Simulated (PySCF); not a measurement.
AsF₂GaH₄O, neutral, multiplicity 1. Atoms are numbered in the order given.

```xyz
9

Ga     0.0187     0.5411     0.7922
F      1.7644     0.2051     0.8427
F     -1.0111    -0.4525     1.8466
O     -0.5173     2.2032     0.3495
H     -1.4141     2.3581     0.7013
As    -0.0565    -0.9227    -1.4010
H      0.4861    -2.3359    -1.2474
H      0.8536    -0.4808    -2.5379
H     -1.2817    -1.2652    -2.2427
```
Charge 0, spin multiplicity 1.

Geometry optimised at PBE-D3(BJ)/def2-SVP. The values are those of a single conformer.

These are PBE-D3(BJ)/def2-SVP run with PySCF values and carry that method's errors.

Frequencies are harmonic and unscaled.

Computed vibrational spectrum:
```json
[
 {"mode": "1", "ν (cm⁻¹)": "44", "IR (km/mol)": "1.6", "moving atoms (share of kinetic energy)": "F 73 %, H 9 %, Ga 8 %"},
 {"mode": "2", "ν (cm⁻¹)": "52", "IR (km/mol)": "1.3", "moving atoms (share of kinetic energy)": "O 43 %, F 30 %, H 11 %"},
 {"mode": "3", "ν (cm⁻¹)": "89", "IR (km/mol)": "0.0", "moving atoms (share of kinetic energy)": "H 96 %"},
 {"mode": "4", "ν (cm⁻¹)": "135", "IR (km/mol)": "0.4", "moving atoms (share of kinetic energy)": "As 56 %, F 15 %, Ga 15 %, O 10 %"},
 {"mode": "5", "ν (cm⁻¹)": "162", "IR (km/mol)": "16.8", "moving atoms (share of kinetic energy)": "O 43 %, F 32 %, Ga 14 %, H 11 %"},
 {"mode": "6", "ν (cm⁻¹)": "171", "IR (km/mol)": "14.7", "moving atoms (share of kinetic energy)": "F 77 %, Ga 14 %"},
 {"mode": "7", "ν (cm⁻¹)": "194", "IR (km/mol)": "84.8", "moving atoms (share of kinetic energy)": "Ga 46 %, F 33 %, O 15 %"},
 {"mode": "8", "ν (cm⁻¹)": "258", "IR (km/mol)": "86.3", "moving atoms (share of kinetic energy)": "H 87 %"},
 {"mode": "9", "ν (cm⁻¹)": "293", "IR (km/mol)": "18.1", "moving atoms (share of kinetic energy)": "H 87 %"},
 {"mode": "10", "ν (cm⁻¹)": "304", "IR (km/mol)": "2.3", "moving atoms (share of kinetic energy)": "H 85 %"},
 {"mode": "11", "ν (cm⁻¹)": "612", "IR (km/mol)": "27.3", "moving atoms (share of kinetic energy)": "F 69 %, O 29 %"},
 {"mode": "12", "ν (cm⁻¹)": "686", "IR (km/mol)": "56.8", "moving atoms (share of kinetic energy)": "F 73 %, Ga 27 %"},
 {"mode": "13", "ν (cm⁻¹)": "699", "IR (km/mol)": "85.6", "moving atoms (share of kinetic energy)": "O 53 %, Ga 26 %, F 20 %"},
 {"mode": "14", "ν (cm⁻¹)": "841", "IR (km/mol)": "68.3", "moving atoms (share of kinetic energy)": "H 91 %"},
 {"mode": "15", "ν (cm⁻¹)": "875", "IR (km/mol)": "73.2", "moving atoms (share of kinetic energy)": "H 96 %"},
 {"mode": "16", "ν (cm⁻¹)": "974", "IR (km/mol)": "8.2", "moving atoms (share of kinetic energy)": "H 99 %"},
 {"mode": "17", "ν (cm⁻¹)": "975", "IR (km/mol)": "6.8", "moving atoms (share of kinetic energy)": "H 99 %"},
 {"mode": "18", "ν (cm⁻¹)": "2197", "IR (km/mol)": "63.4", "moving atoms (share of kinetic energy)": "H 99 %"},
 {"mode": "19", "ν (cm⁻¹)": "2228", "IR (km/mol)": "31.5", "moving atoms (share of kinetic energy)": "H 99 %"},
 {"mode": "20", "ν (cm⁻¹)": "2238", "IR (km/mol)": "26.8", "moving atoms (share of kinetic energy)": "H 99 %"},
 {"mode": "21", "ν (cm⁻¹)": "3727", "IR (km/mol)": "57.3", "moving atoms (share of kinetic energy)": "H 94 %"}
]
```
